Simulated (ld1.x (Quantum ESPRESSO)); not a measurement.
## Debugging a pseudopotential input (Md (Z = 101), ld1.x (Quantum ESPRESSO) 7.5)

Command:

```bash
ld1.x < Md.in > Md.out
```

Input:

```
&input
   title='Md', zed=101., rel=2, dft='PBESOL', iswitch=3,
   config='[Rn] 5f13 6d0 7s2 7p0', rel_dist='average',
   nld=7, rlderiv=3.05, eminld=-7.0, emaxld=5.0, deld=0.02
 /
 &inputp
   pseudotype=2, tm=.true., lloc=-2, rcloc=0.05,
   nlcc=.true., new_core_ps=.true.,
   file_pseudopw='Md.UPF', file_wfcaegen='ae.wfc', file_wfcncgen='nc.wfc', file_beta='beta', file_chi='chi'
 /
4
6S  1  0   2.00   0.00  2.15  2.15  0.0
6P  2  1   6.00   0.00  1.45  1.45  0.0
6D  3  2   0.00   0.00  2.80  2.80  0.0
5F  4  3  13.00   0.00  0.80  0.80  0.0
 &test
   configts(1)='5f13 6s2 6p6 6d0 7s2 7p0'
 /
```

Output (end):

```
       Warning: n=2, l=0 expected 1 nodes, found 3
       Setting wfc to zero for this iteration
       (This warning will only be printed once per wavefunction)

     ------------------- End of pseudopotential generation -------------------

 classical turning point too close to mesh           7           0          -1
 classical turning point too close to mesh           7           1           1
 classical turning point too close to mesh           7           1          -2
 state nlj           5           3   2.5000000000000000       not converged
 state nlj           5           3   3.5000000000000000       not converged
 state nlj           6           2   2.5000000000000000       not converged
 state nlj           5           3   2.5000000000000000       not converged
 state nlj           5           3   3.5000000000000000       not converged
 state nlj           6           2   1.5000000000000000       not converged
 state nlj           6           2   2.5000000000000000       not converged
 state nlj           7           0  0.50000000000000000       not converged
 state nlj           7           1  0.50000000000000000       not converged
 state nlj           7           1   1.5000000000000000       not converged
 classical turning point too close to mesh           6           1          -2
 classical turning point too close to mesh           6           2           2
 classical turning point too close to mesh           7           1           1
 classical turning point too close to mesh           7           1          -2
 state nlj           6           2   2.5000000000000000       not converged
 state nlj           6           2   2.5000000000000000       not converged
     Computing logarithmic derivative in   3.05307

       Warning: n=4, l=3 expected 0 nodes, found 1
       Setting wfc to zero for this iteration
       (This warning will only be printed once per wavefunction)

       Warning: n=1, l=0 expected 0 nodes, found 1
       Setting wfc to zero for this iteration
       (This warning will only be printed once per wavefunction)

       Warning: n=2, l=1 expected 0 nodes, found 2
       Setting wfc to zero for this iteration
       (This warning will only be printed once per wavefunction)

 %%%%%%%%%%%%%%%%%%%%%%%%%%%%%%%%%%%%%%%%%%%%%%%%%%%%%%%%%%%%%%%%%%%%%%%%%%%%%%
     Error in routine run_pseudo (1):
     Errors in PS-KS equation
 %%%%%%%%%%%%%%%%%%%%%%%%%%%%%%%%%%%%%%%%%%%%%%%%%%%%%%%%%%%%%%%%%%%%%%%%%%%%%%

     stopping ...
```

Task: This input was made by a single change from one that runs to its end. What was changed?

Result: The change: rcloc set to 0.05 bohr. The program stops in the test that follows the generation: "run_pseudo: Errors in PS-KS equation".

Timing: of two timed runs behind this (1 unconverged or failed), the shorter lasted 1.4 s of wall time and the longer 4.9 s, on one thread (processor not recorded).
